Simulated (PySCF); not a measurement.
GeF2, SMILES [F][Ge][F] (connectivity only; charge and spin as stated), neutral, multiplicity 1. Heavy atoms are numbered as in [Ge:1]([F:2])[F:3].

The structure is a stationary point at B3LYP-D3(BJ)/def2-TZVP. The isomer is the one that the SMILES or the coordinates give; other isomers of the formula were not compared.

Level of theory: PBE/def2-TZVPD run with PySCF.

Mulliken values depend strongly on the basis, most of all with diffuse functions as here. ESP charges are fitted to the potential on shells at 1.4 to 2.0 van der Waals radii. Atomic charges (e), one atom of each kind:

```csv
atom,IAO,Mulliken,meta-Löwdin,ESP fit
Ge1,0.97,0.61,…,0.49
F2,-0.48,-0.30,…,-0.24
```

**Question.** Complete the blanks. (The exact figures need the calculation; the answer reports its results.)

**Answer.** 
- Ge1, meta-Löwdin: 0.93
- F2, meta-Löwdin: -0.46
